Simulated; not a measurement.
A made-up structure of C2H2OSi, singlet:

C1  (-0.226, 0.216, -0.800)
Si2  (1.595, -0.001, -0.777)
C3  (0.315, -0.213, 0.744)
O4  (-0.860, -0.009, 0.457)
H5  (-1.065, 0.423, -1.264)
H6  (0.241, -0.416, 1.640)
(Å)

It is relaxed with PBE-D4/def2-SVP and then PBE0-D4/def2-TZVP. Atoms count as bonded within 1.22 times the sum of their covalent radii (H–H: 0.88 Å). The end point is not checked to be a true minimum.

**Question.** Does its bonding change? (A judgement: the text doesn't fix the answer.)

**Answer.** By the calculation: Yes. Formed: none; broken: C1–C3.

Where it ends: The first stage lowers the energy by 3.13 eV in 8 steps. It ends as C₂H₂OSi (C1=[Si]=CO1):
C1  (-0.288, 0.267, -0.985)
Si2  (1.452, 0.020, -0.796)
C3  (0.368, -0.262, 0.925)
O4  (-0.779, -0.022, 0.475)
H5  (-1.131, 0.515, -1.618)
H6  (0.379, -0.518, 1.998)
(Å)

For scale, one of the runs: PBE0-D4/def2-TZVP relaxation, 142 basis functions, launched by `dft run in.yaml --threads 2 --pin off --events-out ev --progress --plain --max-ram 4352MiB`. The run took about 31 s on 2 CPU threads of an Arm Neoverse V1 (shared host).
